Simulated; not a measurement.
S, charge -1, doublet (a gas-phase anion; five core orbitals are left uncorrelated).

The program was given this input:
Input:
```yaml
crystal:
  periodic: [false, false, false]
  atoms:
    - {symbol: S, position_ang: [0.00000000, 0.00000000, 0.00000000]}
basis:
  gaussian:
    orbitals: pcseg-1.json
total_charge: -1
magnetization: {spin_polarized: true, initial_magnetization: 1}
correlation: {method: mp2}
```
The basis file holds pcseg-1 in the JSON format of the Basis Set Exchange.

Q: Estimate the SCF-reference <S^2> that MP2/pcseg-1 returns for this input.

A: 0.755

Q: What is the computed number of basis functions (MP2/pcseg-1)?

A: 18

Q: Give the total energy at the level MP2/pcseg-1.

A: -397.5927 Eh

Q: What MP2 correlation energy does MP2/pcseg-1 give?

A: -0.0997 Eh

S⁻ is a bound anion, but pcseg-1 lacks the diffuse functions that its outer electrons need, so its energies depend on the basis.
